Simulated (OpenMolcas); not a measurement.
V4+ with 6 ligands (cyanide (C-bound)) in octahedral coordination (Oh) at 1.96 Å. A charge of +0.333 e stands 2.8 Å behind each ligand. Ligand basis ANO-RCC-VDZP.

```
Program             : OpenMolcas
Method              : CASSCF
Basis               : ANO-RCC-VTZP [6s5p3d2f1g]
Scalar Hamiltonian  : DKH2, point nucleus
Active space        : 1 electron in 5 orbitals (3d)
State averaging     : 2S+1 = 2 even, 5 roots
Spin-orbit coupling : RASSI with atomic mean-field integrals over the reference wave functions
```

(1) What is the spin-free ground state (labels of O, the rotations of Oh)?

(2) Where is the first state of the same spin?

(3) What are the lowest two levels with spin-orbit coupling?

(4) What is χT at 300 K, and how does it compare with the textbook value?

(5) Which ligand-field parameters describe the states?

## Answers

(1) 2T2, 3-fold in its orbital part; it has the highest spin that d1 allows.

(2) 2E at 37300 cm-1 above the ground state.

(3) A 4-fold level Γ8, then a 2-fold level 274.3 cm-1 above it. Their leading multiplicities are 2 (100 %) and 2 (100 %).

(4) The lowest level has 2S+1 = 2, for which the spin-only value is χT = S(S+1) / 2 = 0.375 cm3 K/mol (g = 2). The computed 0.403 at 300 K differs by +0.028, through orbital momentum, spin-orbit coupling and any other state in reach. With a threefold ground state the orbital momentum is unquenched, so the spin-only value is not expected to hold.

(5) The gap between the two states is 10Dq = 37348 cm-1. 

An orbital triplet at a regular site is open to Jahn-Teller coupling, which can distort the site and quench the lowest spin-orbit gaps and is left out. The least metal-like active orbital is 77 % on the metal (Löwdin) and no ligand orbital is active, so the numbers are rough. Ligand-to-metal charge-transfer states are missing. No π* orbital is active, which lowers the field, and the bond length is a model value, so 10Dq can be off either way by tens of per cent, and charge-transfer states below the high d-d states are missing. No measured value stands beside these numbers; the geometry is a model, was not optimised and need not be the one that this ion takes.

The OpenMolcas run behind this (13 atoms in its input) took 29 s (wall time) on one thread of Arm Neoverse V2. The command was `OMP_NUM_THREADS=1 MOLCAS_MEM=2457 MOLCAS_PROJECT=a pymolcas a.inp > a.log`. The host was shared with other jobs.
